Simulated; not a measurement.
The gradient vanishes at this geometry of FHSi (point group Cs).

```xyz
3

F      1.3300    -0.2529    -0.0049
Si    -0.0581     0.5596    -0.0058
H     -1.2719    -0.3066     0.0107
```
Charge 0, spin multiplicity 3.

### Question
A frequency calculation with r2SCAN/def2-TZVP, unrestricted follows. What does it show?

### Answer
Minimum. Modes (cm⁻¹): 671, 869, 2137. At this level the state lies 120.4 kJ/mol above the end found at multiplicity 1. At this point <S²> = 2.00.
